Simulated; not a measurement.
Isoelectronic series with 46 electrons, each ion in its NIST ground configuration. Calculated with a radial shooting solver on a logarithmic mesh with Libxc functionals: scalar-relativistic Kohn-Sham, PBE, spin-polarised, spherical densities, point nucleus. Total energies (hartree) and orbital eigenvalues (eV) (* marks an orbital that is empty in some or all of the ions):

ion    configuration  E (hartree)        5p*        5s*         4d         4p         4s
Np47+      [Kr] 4d10  -27315.6684  -1712.187  -1877.911  -2667.761  -3022.257  -3405.098
Cm50+      [Kr] 4d10  -29518.9736  -1914.107  -2105.555  -2972.511  -3359.909  -3800.626
Es53+      [Kr] 4d10  -31841.7659  -2127.697  -2348.883  -3293.555  -3716.521  -4224.291
No56+      [Kr] 4d10  -34291.9289  -2353.120  -2608.783  -3630.973  -4092.409  -4678.083
Db59+      [Kr] 4d10  -36878.9231  -2590.550  -2886.316  -3984.844  -4487.910  -5164.395
Hs62+      [Kr] 4d10  -39614.2972  -2840.171  -3182.765  -4355.254  -4903.377  -5686.148

Cost: 6 timed runs behind this needed 0.47 to 0.5 s of wall time each (median 0.49 s), on one thread (processor not recorded).
